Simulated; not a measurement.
`[CH3][Al]([OH])[AlH2]` + `[NH]=[V]([F])([F])[F]` → `C[N]=[V]([F])([F])[F]` + `[OH][AlH][AlH2]` at 298.15 K and 1 bar (substitution at a C–Al bond).

Calculated with an electronic-structure code (gas phase, PBE0-D4/def2-TZVP geometries, no zero-point term in ΔE). CBS: MP2 limit from def2 TZ/QZ plus the TZ coupled-cluster correction, frozen cores. For V outer-core shells are correlated without core-valence functions, which leaves a few kJ/mol of doubt a bond. Scalar relativity is left out up to krypton. Each species was taken in one conformer, which may not be the lowest.

```csv
species,CCSD(T)/CBS energy (Eh),H − E (kJ/mol),S (J/(mol·K))
`[CH3][Al]([OH])[AlH2]`,-600.90874,188.4,380.4
`[NH]=[V]([F])([F])[F]`,-1298.27820,73.5,317.5
`C[N]=[V]([F])([F])[F]`,-1337.54415,153.4,362.7
`[OH][AlH][AlH2]`,-561.63147,107.1,323.2
```

H − E and S are ideal-gas, rigid-rotor, harmonic terms from PBE0-D4/def2-TZVP, for one conformer and one mirror image of each species. 1 Eh = 2625.50 kJ/mol, R = 8.31446 J/(mol·K).

Problem. By hand: ΔE, ΔH, ΔS and ΔG.

Solution. ΔE = (-1337.54415) + (-561.63147) − (-600.90874) − (-1298.27820) = 0.01132 Eh = 29.7 kJ/mol. Δ(H − E) = 153.4 + 107.1 − 188.4 − 73.5 = -1.4, so ΔH = 28.3 kJ/mol. ΔS = 362.7 + 323.2 − 380.4 − 317.5 = -12.0 J/(mol·K). ΔG = 28.3 − 298.15 × (-12.0)/1000 = 31.9 kJ/mol.

Problem. By hand: the equilibrium constant, and the temperature at which ΔG would vanish if ΔH and ΔS stayed fixed.

Solution. log₁₀ K = −ΔG/(RT ln 10) = -5.6. ΔH and −TΔS have one sign here, so there is no such temperature.

The number of gas molecules stays the same, so ΔS is small and ΔH decides. A doubt of 5 kJ/mol in ΔE shifts log₁₀ K by 0.9 here. Other conformers and mirror images would add mixing entropy, several J/(mol·K) or more a flexible species. Modes under 60 cm⁻¹, often nearly free rotors, make the harmonic entropy too high. These are equilibria of isolated gas molecules and say nothing of rates. Largest T1 diagnostic: 0.029 (customary marks: 0.02 for closed shells, 0.045 for open ones).

ΔS is within the doubt of such terms, so its sign, and with it that verdict, could turn.

Wall times of runs on species here (6 to 10 atoms): PBE0-D4/def2-TZVP relaxation (4 runs), 15 s to 3.6 min each; PBE0-D4/def2-TZVP vibrational analysis (4 runs), 55 s to 2.6 min each. They ran on 2 to 8 threads of Arm Neoverse V1 or Arm Neoverse V2. The hosts were shared with other jobs. The program was a development build.
